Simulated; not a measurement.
Results of a calculation; reference values are marked as such.
Ionisation of the lawrencium ion Lr+, [Rn] 5f14 7s2, to [Rn] 5f14 7s1 as the strength of local exchange is varied. Level of theory: Dirac Kohn-Sham, Slater X-alpha exchange (alpha = 2/3 is LDA exchange), no correlation, spin-unpolarised, spherical densities, finite nucleus; Fermi nuclear charge, rms radius 5.95 fm (estimated from 0.836 A^(1/3) + 0.57 fm) (a radial shooting solver on a logarithmic mesh with Libxc functionals).

| alpha | E(Lr+) (hartree) | exchange (hartree) | IE (eV) | -e of the level emptied (eV) | <r> of it (bohr) |
|---|---|---|---|---|---|
| 0.599 | -37639.7373 | -506.4879 | 13.561 | 10.213 (7s1/2) | 3.254 |
| 0.665 | -37695.5880 | -563.1812 | 14.048 | 10.681 (7s1/2) | 3.209 |
| 0.667 | -37697.2818 | -564.9020 | 14.063 | 10.695 (7s1/2) | 3.207 |
| 0.753 | -37770.1923 | -639.0447 | 14.712 | 11.319 (7s1/2) | 3.151 |
| 0.988 | -37970.1850 | -843.1573 | 16.554 | 13.107 (7s1/2) | 3.009 |
| 1.008 | -37987.2570 | -860.6308 | 16.715 | 13.265 (7s1/2) | 2.997 |

NIST Atomic Spectra Database: 14.54 +/- 0.04 eV (theoretical). The Delta-SCF value meets it near alpha = 0.73. Spin polarisation and multiplet splitting are left out, so open shells lie too high by an amount that depends on their filling.

Beside tabulated values, note that spin-unpolarised runs miss the spin-polarisation part of the exchange energy of open shells.

Time and hardware: 12 timed runs behind this took 0.25 to 0.26 s of wall time each (median 0.25 s), on one thread (processor not recorded).
